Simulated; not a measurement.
Reactions of CH$_{4}$O$_{3}$Si (`O=C(O)O[SiH3]`).

Computed with an electronic-structure code on PBE0-D4/def2-TZVP structures; ΔE is electronic, products minus reactants. CBS: MP2 limit from def2 TZ/QZ plus the TZ coupled-cluster correction, frozen cores. This one scheme is used for every species, atoms too. Functionals use def2-TZVPP. B3LYP here is the variant with VWN-RPA as its local correlation; programs differ in this. Open shells (•) are unrestricted, without spin–orbit coupling. Spin–orbit coupling would lower the free atoms: a little for C, O, Si. For Ge outer-core shells are correlated without core-valence functions, so the limit isn't a true one: a few kJ/mol of doubt a bond, and 10 to 20 or more in all where bonds break to atoms. Scalar relativity is left out up to krypton. One conformer a species, not always the lowest.

```json
{"reaction": "`O=C(O)O[SiH3]` + `N[SiH2]BF` → `N[SiH]([SiH3])BF` + `O=C(O)O`", "B3LYP-D4 (eV)": "0.77", "CCSD/CBS(def2) (eV)": "0.85", "CCSD(T)/CBS(def2) (eV)": "0.81"}
{"reaction": "`O=C(O)O[SiH3]` + `NC(=O)S` → `O=C(S)N[SiH3]` + `O=C(O)O`", "B3LYP-D4 (eV)": "0.30", "CCSD/CBS(def2) (eV)": "0.29", "CCSD(T)/CBS(def2) (eV)": "0.28"}
{"reaction": "`O=C(O)O[SiH3]` + `S[CH2][GeH3]` → `[SiH3]S[CH2][GeH3]` + `O=C(O)O`", "B3LYP-D4 (eV)": "0.27", "CCSD/CBS(def2) (eV)": "0.29", "CCSD(T)/CBS(def2) (eV)": "0.27"}
{"reaction": "`O=C(O)O[SiH3]` → C• + 4 H• + 3 O• + Si•", "B3LYP-D4 (eV)": "36.65", "CCSD/CBS(def2) (eV)": "36.14", "CCSD(T)/CBS(def2) (eV)": "36.84"}
```

Largest T1 diagnostic: 0.015, for `NC(=O)S`.

Wall times of runs on species here (6 to 12 atoms): PBE0-D4/def2-TZVPP single point (8 runs), 1.4 to 4.4 s each; B3LYP-D4/def2-TZVPP single point (8 runs), 1.9 to 7 s each; PBE0-D4/def2-TZVP relaxation (8 runs), 11 to 44 s each; PBE0-D4/def2-TZVP vibrational analysis (6 runs), 41 s to 3.5 min each; CCSD(T)/def2-TZVPP single point (8 runs), 24 s to 3.7 min each. They ran on 2 to 4 threads of Arm Neoverse V1 or Arm Neoverse V2 (where recorded). Some hosts were shared, and the program was a development build.
